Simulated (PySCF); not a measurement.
NO, charge -1, triplet, geometry from GFN2-xTB (a state made from the parent by changing its charge; the spin is typed, not shown lowest). Base run: HF/aug-cc-pVDZ (PySCF).

Here is a job for PySCF.
```python
from pyscf import gto, scf

mol = gto.Mole()
mol.atom = '''
    N    -0.00000000   -0.00000000   -0.69049268
    O     0.00000000    0.00000000    0.60418109
'''
mol.basis = 'aug-cc-pvdz'
mol.charge = -1
mol.spin = 2
mol.verbose = 4
mol.symmetry = True
mol.build()

mf = scf.UHF(mol)
mf.kernel()
mf.analyze()
```

Each row names what was changed in the base input (with any setting that the change needs).

```json
[
 {"change": "base", "ΔE vs base (mEh)": "0.000", "point group used": "Coov", "SCF cycles": "12"},
 {"change": "symmetry_subgroup = C2v", "ΔE vs base (mEh)": "0.000", "point group used": "C2v", "SCF cycles": "12"},
 {"change": "symmetry = off", "ΔE vs base (mEh)": "0.000", "point group used": "C1", "SCF cycles": "12"}
]
```

Open shells are given as the SCF converged; they aren't shown to be the lowest states, and a large step between rows can be another state.
